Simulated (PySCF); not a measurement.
Computed structure and properties of Lu(mal)3

System: Lu(mal)3 (singlet in the valence; each metal's 4f electrons, 14 of them, lie in its core potential, out of spins and levels); start: template (D3). Method: PySCF 2.14.0, RKS BP86, Lu lcecp-1-SVP with ECP60, O def2-SVP, C def2-SVP, H def2-SVP; non-relativistic Hamiltonian with scalar-relativistic core potentials where named; density fitting; no spin-orbit coupling.

Input of the relaxation:

```python
mol = gto.M(atom='''
Lu     0.00000    -0.00000     0.00000
O      1.93088    -0.69998     1.21240
O      1.93087     0.70000    -1.21240
C      3.19090    -0.61999     1.07390
C      3.19090     0.62003    -1.07390
C      3.85084     0.00002     0.00000
H      3.79090    -1.08498     1.87930
H      3.79088     1.08503    -1.87930
H      4.93089     0.00003     0.00000
O     -0.35924     2.02218     1.21240
O     -1.57166     1.32219    -1.21240
C     -1.05853     3.07340     1.07390
C     -2.13241     2.45338    -1.07390
C     -1.92544     3.33491    -0.00000
H     -0.95583     3.82551     1.87930
H     -2.83511     2.74049    -1.87930
H     -2.46547     4.27026    -0.00000
O     -1.57164    -1.32220     1.21240
O     -0.35922    -2.02219    -1.21240
C     -2.13238    -2.45341     1.07390
C     -1.05849    -3.07341    -1.07390
C     -1.92540    -3.33494     0.00000
H     -2.83507    -2.74052     1.87930
H     -0.95578    -3.82552    -1.87930
H     -2.46542    -4.27029     0.00000''',
    basis={'Lu': 'lcecp-1-SVP', 'O': 'def2-SVP', 'C': 'def2-SVP', 'H': 'def2-SVP'},
    ecp={'Lu': 'lcecp-1-SVP'},
    charge=0, spin=0)
mf = dft.RKS(mol, xc='B88,P86')
mf.grids.atom_grid = (50, 194)  # f atoms: unpruned, at least (60, 302)
mf = mf.density_fit()  # fitting sets: Lu AutoAux, O def2-universal-JKFIT, C def2-universal-JKFIT, H def2-universal-JKFIT
mf.conv_tol = 1e-08; mf.max_cycle = 55
mf.kernel(dm0)  # dm0: converged density of the start geometry
# quasi-Newton relaxation in Cartesian coordinates to a largest gradient under 0.00045 Eh/bohr, steps kept in the point group
```

Run from Python with OMP_NUM_THREADS=8; the lines above give its settings. Where DIIS fails, smearing, a level shift and second-order steps follow.
It took 5.3 min on 8 threads of Arm Neoverse V1 (shared host), from the converged density of the start.

Course of the relaxation:

```csv
step,energy above end (eV),largest force component within the symmetry (eV/Å)
0,0.7549,1.532
1,0.3937,0.609
2,0.1475,0.357
3,0.1128,0.349
4,0.0469,0.235
5,0.0088,0.095
6,0.0033,0.073
7,0.0006,0.026
8,0.0000,0.011
9,0.0000,0.003
```

Relaxed geometry (D3):

```xyz
25

Lu    0.0000    0.0000    0.0000
O     1.7426   -0.6732    1.2349
O     1.7426    0.6732   -1.2349
C     3.0089   -0.5943    1.0879
C     3.0088    0.5943   -1.0879
C     3.6835    0.0000    0.0000
H     3.6344   -1.0405    1.9002
H     3.6344    1.0405   -1.9002
H     4.7834    0.0000    0.0000
O    -0.2883    1.8458    1.2349
O    -1.4543    1.1725   -1.2349
C    -0.9898    2.9029    1.0879
C    -2.0191    2.3086   -1.0879
C    -1.8418    3.1900    0.0000
H    -0.9162    3.6677    1.9002
H    -2.7183    2.6272   -1.9002
H    -2.3917    4.1425    0.0000
O    -1.4543   -1.1725    1.2349
O    -0.2883   -1.8458   -1.2349
C    -2.0191   -2.3086    1.0879
C    -0.9898   -2.9029   -1.0879
C    -1.8417   -3.1900    0.0000
H    -2.7183   -2.6273    1.9002
H    -0.9161   -3.6677   -1.9002
H    -2.3917   -4.1426    0.0000
```

```
      contact      Å
 Lu1–O3 (mal)  2.239
Lu1–O10 (mal)  2.239
Lu1–O19 (mal)  2.239
```

On the finer grid (75, 302):

```
HOMO                                                          : -5.88 eV
LUMO                                                          : -2.78 eV
Dipole about the centre of mass                               : 0.00 D
Set of Mulliken populations of Lu1 outside the core potential : s 2.31, p 6.41, d 1.18, f 0.06
D3(BJ) dispersion energy (not in the energies)                : -1.287 eV
```

| atom | Mulliken (e) | Löwdin (e) | spin (e) |
| --- | --- | --- | --- |
| Lu1 | 1.03 | 0.26 | 0.00 |
| O2 | -0.34 | -0.14 | 0.00 |
| O3 | -0.34 | -0.14 | 0.00 |
| C4 | 0.20 | 0.14 | 0.00 |
| C5 | 0.20 | 0.14 | 0.00 |
| C6 | -0.12 | -0.18 | 0.00 |
| H7 | 0.03 | 0.02 | 0.00 |
| H8 | 0.03 | 0.02 | 0.00 |
| H9 | 0.01 | 0.04 | 0.00 |
| O10 | -0.34 | -0.14 | 0.00 |
| O11 | -0.34 | -0.14 | 0.00 |
| C12 | 0.20 | 0.14 | 0.00 |
| C13 | 0.20 | 0.14 | 0.00 |
| C14 | -0.12 | -0.18 | 0.00 |
| H15 | 0.03 | 0.02 | 0.00 |
| H16 | 0.03 | 0.02 | 0.00 |
| H17 | 0.01 | 0.04 | 0.00 |
| O18 | -0.34 | -0.14 | 0.00 |
| O19 | -0.34 | -0.14 | 0.00 |
| C20 | 0.20 | 0.14 | 0.00 |
| C21 | 0.20 | 0.14 | 0.00 |
| C22 | -0.12 | -0.18 | 0.00 |
| H23 | 0.03 | 0.02 | 0.00 |
| H24 | 0.03 | 0.02 | 0.00 |
| H25 | 0.01 | 0.04 | 0.00 |

The 4f levels lie in the core potential and are missing.

On the grid (50, 194), as all that follows. Harmonic modes: a minimum within the noise of the softest modes; lowest 34 cm⁻¹ (negative: unstable), highest 3132 cm⁻¹, zero-point energy 4.517 eV.

Taking off one mal (charge -1, singlet; the rest: singlet) in vacuum, both parts rigid, costs 8.74 eV; the small basis without counterpoise inflates it. Most of it is the attraction of opposite charges; other ways to part are cheaper, and one spin state was tried for the rest.

Rigid scan of mal along the line from its metal, all other atoms held (where the atom bridges, its other bond changes as well):

distance to the donors' midpoint (Å), energy (eV) and a bar:
```
     1.44      0.764 #########
     1.54      0.309 ###
     1.64      0.070 #
     1.74      0.000 
     1.84      0.058 #
     1.94      0.208 ##
     2.14      0.680 ########
     2.44      1.558 #################
     2.84      2.680 ##############################
```

One start shape was tried, so this needn't be the lowest isomer.

An lcecp potential fixes the number of 4f electrons, so in runs with it no electron can move into or out of that shell.
